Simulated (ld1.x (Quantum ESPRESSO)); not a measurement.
**What one change does to a pseudopotential (francium (Fr), TM)**

francium (Fr), norm-conserving Troullier–Martins (Kleinman–Bylander form), made with ld1.x (Quantum ESPRESSO) 7.5 (LDA (PZ), scalar-relativistic). Core [Rn], reference 6d0 7s1 7p0. Waves: 7s (bound): rc 3.35 bohr; 7p (bound, empty): rc 4.15 bohr; 6d (bound, empty): rc 4.20 bohr. Local part: all-electron potential smoothed inside 2.65 bohr (lloc = -1). Core correction: a·sin(br)/r model core inside 2.20 bohr.

Change: wave 7s (bound): rc 3.35 bohr becomes 7s (bound): rc 3.80 bohr.

Cutoffs: the cutoffs (Ry, on a coarse ladder) from which the occupation-weighted sum of valence levels, in a spherical-Bessel basis at the reference potential, stays within 10 and 1 mRy of its value at 400 Ry; they do not see the model core or the augmentation charge, which bear on the density cutoff. Errors are all-electron minus pseudo energies relative to the spin-unpolarised reference configuration.

Q: What does the change do?

A: Both files are very soft, the changed one slightly softer (loose and tight cutoff 6 and 8 Ry → 6 and 6 Ry on this coarse ladder); both files keep a bound ghost (p, s); of the 6 tests that both files solve, the error grows in 1 and shrinks in 1 by more than 15 % and 0.3 meV (median size 4.4 → 4.5 meV).

| quantity | base | changed |
| --- | --- | --- |
| cutoff, loose | 6 Ry | 6 Ry |
| cutoff, tight | 8 Ry | 6 Ry |
| bound ghosts | s, p | s, p |
| error for 6d0 7s0.5 7p0, meV [ΔE 1.63 eV] | -5.9 | -5.4 |
| error for 6d0 7s0 7p1, meV [ΔE 1.73 eV] | -18 | -16 |
| error for 6d1 7s0 7p0, meV [ΔE 1.99 eV] | -2.9 | -3.5 |
| error for 6d0.5 7s0.5 7p0, meV [ΔE 1.00 eV] | -1.0 | -1.1 |
| error for 6d0 7s1 7p0 (spin-polarised), meV [ΔE -0.10 eV] | -1.7 | -1.3 |
| error for 6d0 7s0.5 7p0 (spin-polarised), meV [ΔE 1.59 eV] | -7.1 | -6.5 |
| s: phases at 4.55 bohr within 0.05 rad from the reference energy up to (Ry; the scan ends near 5) | 0.7 | 0.6 |
| p: phases at 4.55 bohr within 0.05 rad from the reference energy up to (Ry; the scan ends near 5) | 0.3 | 0.3 |
| d: phases at 4.55 bohr within 0.05 rad from the reference energy up to (Ry; the scan ends near 5) | 1.1 | 1.1 |

 A true bound ghost makes a file unfit for plane-wave use even where its test errors are small: the radial tests pick states by their node count and pass the ghost by.

Of two timed runs behind this, the shorter needed 1.4 s of wall time and the longer 2 s, on one thread (processor not recorded).
